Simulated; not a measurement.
Reactions of CH8BGeN, SMILES `B[N](C)[GeH3]`.

Program: an electronic-structure code. Geometries: PBE0-D4/def2-TZVP. ΔE: electronic, gas phase. CCSD(T)/CBS is the MP2 limit (def2-TZVPP, def2-QZVPP) plus CCSD(T) − MP2 in def2-TZVPP, frozen cores. This one scheme is used for every species. For Ge outer-core shells are correlated without core-valence functions, which leaves a few kJ/mol of doubt a bond. Scalar relativity is left out up to krypton. One conformer a species, not always the lowest.

Question: Order these by ΔE at CCSD(T)/CBS, lowest first. (An estimate is asked.)
A. `B[N](C)[GeH3]` + `NBCl` → `CNBCl` + `B[NH][GeH3]`
B. `B[N](C)[GeH3]` + `CO[SiH2]N` → `CO[SiH2][NH][GeH3]` + `BNC`
C. `B[N](C)[GeH3]` + `N[SiH]([SiH3])S` → `BN[SiH]([SiH3])S` + `C[NH][GeH3]`
D. `B[N](C)[GeH3]` + `[SH][GeH3]` → `B[S][GeH3]` + `C[NH][GeH3]`
E. `B[N](C)[GeH3]` + `O[SiH2]S` → `O[SiH2][S][GeH3]` + `BNC`

Answer: E (-48.4 kJ/mol), B (-8.0 kJ/mol), A (+0.6 kJ/mol), C (+13.6 kJ/mol), D (+61.4 kJ/mol).

Largest T1 diagnostic: 0.014, for `B[S][GeH3]`.

Wall times of runs on species here: PBE0-D4/def2-TZVP vibrational analysis (10 runs), 28 s to 2.8 min each. They ran on 2 to 4 threads of various AMD EPYC, Arm Neoverse and Intel Xeon processors (where recorded), plus one NVIDIA H100 GPU for one of the runs. Some shared hosts and GPUs; development build.
